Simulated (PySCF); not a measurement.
Trends in electronic spectra. Method used: TDDFT B3LYP/def2-SVPD, vertical, gas phase, core orbitals frozen in the response (PySCF). Geometries: PBE0-D3(BJ)/def2-SVP; one conformer of each isolated species. Triplets are in the Tamm–Dancoff approximation. Atoms past krypton carry core potentials; spin–orbit coupling is left out.

**Question.** Rank by computed HOMO energy, lowest first.
A. `COCF` (C2H5FO)
B. `CO[C@H](C)CCF` (C5H11FO)
C. `CCc1cccnc1` (C7H9N)
D. `[CH3][Sn]([CH3])([CH3])[Cl]` (C3H9ClSn)
E. `C=C/C=C(\C=C)N=C` (C7H9N)

**Answer.** A (-8.26 eV), D (-7.71 eV), B (-7.28 eV), C (-7.03 eV), E (-5.91 eV).

```json
{"SMILES": "COCF", "HOMO (eV)": "-8.26", "first f ≥ 0.01 (nm)": "161", "S1 (eV)": "7.72", "f (S1)": "0.019", "T1 (eV)": "7.55", "S1 mainly": "H→L (99%)"}
{"SMILES": "[CH3][Sn]([CH3])([CH3])[Cl]", "HOMO (eV)": "-7.71", "first f ≥ 0.01 (nm)": "195", "S1 (eV)": "6.35", "f (S1)": "0.082", "T1 (eV)": "5.84", "S1 mainly": "H-1/H→L (≥68%)"}
{"SMILES": "CO[C@H](C)CCF", "HOMO (eV)": "-7.28", "first f ≥ 0.01 (nm)": "170", "S1 (eV)": "6.80", "f (S1)": "0.004", "T1 (eV)": "6.69", "S1 mainly": "H→L (97%)"}
{"SMILES": "CCc1cccnc1", "HOMO (eV)": "-7.03", "first f ≥ 0.01 (nm)": "230", "S1 (eV)": "4.73", "f (S1)": "0.004", "T1 (eV)": "4.08", "S1 mainly": "H→L (99%)"}
{"SMILES": "C=C/C=C(\\C=C)N=C", "HOMO (eV)": "-5.91", "first f ≥ 0.01 (nm)": "326", "S1 (eV)": "3.80", "f (S1)": "0.201", "T1 (eV)": "–", "S1 mainly": "H→L (64%)"}
```

H and L stand for HOMO and LUMO; a dash means that no computed state gives the value. A slash joins orbitals within 0.01 eV of each other, whose weights are summed (≥ marks a lower bound).

- `COCF`: Löwdin shares by element: HOMO oxygen 59%, carbon 19%, hydrogen 6% or more (atoms not listed hold the other 16%); LUMO carbon 48%, hydrogen 19% or more (atoms not listed hold the other 33%).
- `[CH3][Sn]([CH3])([CH3])[Cl]`: Löwdin shares by element: HOMO (one of a set within 0.03 eV) chlorine 47%, carbon 28% or more, tin 11%; LUMO tin 32%, carbon 19% or more, chlorine 14% (atoms not listed hold the other 36%).
- `CO[C@H](C)CCF`: Löwdin shares by element: HOMO oxygen 58%, carbon 25% or more (atoms not listed hold the other 17%); LUMO carbon 43% or more (atoms not listed hold the other 57%).
- `CCc1cccnc1`: Löwdin shares by element: HOMO nitrogen 59%, carbon 26% or more (atoms not listed hold the other 15%); LUMO carbon 47% or more, nitrogen 23% (atoms not listed hold the other 30%).
- `C=C/C=C(\C=C)N=C`: Löwdin shares by element: HOMO carbon 63% or more (atoms not listed hold the other 37%); LUMO carbon 54% or more (atoms not listed hold the other 46%).

Timing: 5 timed runs behind this (TDDFT B3LYP/def2-SVPD; inputs of 9 to 18 atoms) needed 46 s to 5 min of wall time each (median 2.3 min), on one thread of AMD EPYC (where recorded). Some hosts were shared, so the times are rough.
